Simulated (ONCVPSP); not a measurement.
# Debugging a pseudopotential input (Rn, ONCVPSP 4.0.1)

Command:

```bash
oncvpspr.x < Rn.dat > Rn.out
```

Input:

```
# ATOM AND REFERENCE CONFIGURATION
# atsym  z   nc   nv     iexc    psfile
  Rn 86.00   13    2        4      upf
#
#   n    l    f
    1    0    2.00
    2    0    2.00
    2    1    6.00
    3    0    2.00
    3    1    6.00
    3    2   10.00
    4    0    2.00
    4    1    6.00
    4    2   10.00
    4    3   14.00
    5    0    2.00
    5    1    6.00
    5    2   10.00
    6    0    2.00
    6    1    6.00
#
# PSEUDOPOTENTIAL AND OPTIMIZATION
# lmax
    1
#
#   l,   rc,      ep,       ncon, nbas, qcut
    0    1.45    0.00    3    7    3.50
    1    2.05    0.00    4    8    4.40
#
# LOCAL POTENTIAL
# lloc, lpopt,  rc(5),   dvloc0
    4    5    1.35    2.00
#
# VANDERBILT-KLEINMAN-BYLANDER PROJECTORs
# l, nproj, debl
    0    3    2.10
    1    3   -1.00
#
# MODEL CORE CHARGE
# icmod, fcfact, rcfact
    0    0.00    0.00
#
# LOG DERIVATIVE ANALYSIS
# epsh1, epsh2, depsh
   -2.00    5.00    0.02
#
# OUTPUT GRID
# rlmax, drl
    6.00    0.01
#
# TEST CONFIGURATIONS
# ncnf
    4
# nvcnf
#   n    l    f
    2
    6    0    2.00
    6    1    5.00
#
    2
    6    0    2.00
    6    1    4.00
#
    2
    6    0    2.00
    6    1    3.00
#
    2
    6    0    2.00
    6    1    2.00
#
```

This is an input that runs to its end, with one change: debl of l = 1 set to -1.00 Ha. The unchanged file is no sound one. Note: ghosts flagged at negative energy: s at -186.4 eV, p3/2 at -165.2 eV; GHOST(+) flagged for s at 121.8 eV, p1/2 at 144.6 eV, p3/2 at 166.4 eV. A true bound ghost makes a file unfit for plane-wave use.

Q: How does the run end?

A: The program refuses the input: "test_data: must have debl>0.0) 1".

```
ONCVPSP  (Optimized Norm-Conservinng Vanderbilt PSeudopotential)
relativistic version 4.0.1

test_data: must have debl>0.0)   1
ERROR: test_data found   1 ERROR; stopping
```
